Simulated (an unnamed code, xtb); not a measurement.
System: PbI, net charge 0, doublet state. SMILES: [I][Pb]

Atoms: Pb1, I2. Bonds: Pb1-I2.

Optimised bond lengths (Å) and angles (degrees) at several levels: GFN-FF with xtb; GFN1-xTB with xtb; GFN2-xTB with xtb; HF/def2-TZVP with the unnamed code; r2SCAN/def2-TZVP with the unnamed code; B3LYP-D3(BJ)/def2-TZVP with the unnamed code; PBE0/def2-TZVP with the unnamed code.

```json
[
 {"coordinate": "Pb1-I2", "GFN-FF": "2.811", "GFN1-xTB": "2.840", "GFN2-xTB": "[?]", "HF/def2-TZVP": "2.850", "r2SCAN/def2-TZVP": "2.804", "B3LYP-D3(BJ)/def2-TZVP": "2.831", "PBE0/def2-TZVP": "2.798"}
]
```

Problem. Fill in the missing entries.

Solution. 
- Pb1-I2, GFN2-xTB: 2.787
